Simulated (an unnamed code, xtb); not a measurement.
**Relative energy of two isomers of C4H8BN3**

Structure I: `N#C[C@@H]1CNB(N)C1`, a singlet. Structure II: `N#CC1(B(N)N)CC1`, a singlet. Both are isolated molecules in the gas phase, relaxed with B3LYP/def2-SVP, each in the lowest conformer that the search found.

Task: Which of the two would you expect CCSD(T)/def2-SVP + ΔMP2/def2-TZVPP electronic energies to favour?

Result: Structure I; the calculation gives E(II) − E(I) = +10.5 kcal/mol.

The same difference at several levels:

| level | geometry | E(II) − E(I) (kcal/mol) | departure from the last row (kcal/mol) | job, with rough time for the two |
| --- | --- | --- | --- | --- |
| B3LYP/def2-SVP | B3LYP/def2-SVP | +12.5 | +2.0 | optimisation, 83 s |
| HF/def2-SVP | B3LYP/def2-SVP | +13.4 | +2.9 | part of the CCSD(T) run |
| MP2/def2-SVP | B3LYP/def2-SVP | +10.8 | +0.3 | part of the CCSD(T) run |
| CCSD(T)/def2-SVP | B3LYP/def2-SVP | +12.4 | +1.9 | single point |
| CCSD(T)/def2-SVP + ΔMP2/def2-TZVPP | B3LYP/def2-SVP | +10.5 |  | single point, 1.7 min |

As drawn, II has 1 C–C, 1 N–H in place of 1 C–N, 1 C–H. Structure I has a 5-membered ring, II a 3-membered ring.

The levels shown agree on the order. The largest departure from CCSD(T)/def2-SVP + ΔMP2/def2-TZVPP is that of HF/def2-SVP, 2.9 kcal/mol. Levels run at GFN2-xTB geometries aren't shown. The last row adds to CCSD(T) the change of the MP2 difference between the two basis sets, here −1.9 kcal/mol.

With thermal terms from frequencies at re-optimised GFN2-xTB minima (ideal gas, soft modes damped towards free rotors, one conformer each, 298.15 K, 1 atm): on the last row, ΔE + ΔZPE = +9.5, ΔH = +10.0, ΔG = +9.1 kcal/mol.

The correlated steps freeze 8 core orbitals. Mirror images aren't counted in ΔG. Programs: unnamed code, xtb 6.7.1; the last row on 4 threads of Arm Neoverse V1 on a shared host.
